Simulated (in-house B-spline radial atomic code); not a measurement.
**RPA and G0W0 on SCAN: Lv V (Lv4+)**

Configuration [Rn] 5f14 6d10 7s2, mean-field start SCAN. Computed with an all-electron radial atomic-structure program (B-spline basis): all electrons, scalar-relativistic (spin-free one-electron X2C), finite nucleus, each spin shell either full or empty, empty states to l = 9 with an (l + 1/2)⁻⁴ tail; G0W0 by contour deformation at full frequency.

The configuration is carried over from the isoelectronic series.

Without the two-electron picture change, the correlation of inner shells comes somewhat too large for so heavy an element.

Command:
```bash
python run_gw.py task.json out
```
Settings (radii: box in bohr, nucleus in fm):
```
Z                        116
electrons                112
configuration            [Rn] 5f14 6d10 7s2
hamiltonian              x2c
method                   scan,scan
lmax                     9
rms_radius               6.12259
spin_polarised           False
box_radius               11.96
intervals                66
ion_configuration        [Rn] 5f14 6d10 7s1
```

Cost of the run: 12 s on 1 thread of AMD EPYC 9R45 96-Core Processor (shared host).

Energies (hartree):

| term | value |
| --- | --- |
| mean-field total | -51791.96029 |
| Hartree-Fock functional on these orbitals | -51774.24745 |
| direct second order | -12.619 |
| second-order exchange | 3.0082 |
| SOSEX correction | 2.8576 |

Question: What is the RPA correlation energy, and what remains with SOSEX?

Answer: RPA gives -11.161 hartree (-2.71 eV per electron); RPA + SOSEX gives -8.3033, and the second-order doubles -9.6107 hartree (no singles). RPA lacks exchange-type terms and so overcorrelates at short range.

Quasi-particle levels (eV):

| level | occupied | mean field | Σx - vxc | Σc | QP weight | G0W0 |
| --- | --- | --- | --- | --- | --- | --- |
| 7s | yes | -56.73 | -4.28 | ? | ? | ? |
| 6d | yes | -63.88 | -7.15 | -0.43 | 0.948 | -71.46 |
| 7p | no | -36.54 | 5.07 | -1.49 | 0.971 | -32.96 |

G0W0 = mean field + (Σx - vxc) + Σc, with Σc (partial-wave tail included) taken at the quasi-particle energy. Only the outer levels were computed. Levels of low weight are left out.

Question: Where does G0W0 put 7s?

Answer: At -63.04 eV, with Σc = -2.03 eV and a quasi-particle weight of 0.963.

Question: What does it cost to remove one electron (to [Rn] 5f14 6d10 7s1) by differences of total energies, each species on its own start (correlation terms add to the Hartree-Fock functional)?

Answer: SCAN 62.21 eV, Hartree-Fock functional 60.41 eV, + RPA 62.99 eV, + RPA + SOSEX 62.49 eV, + second order 64.26 eV.
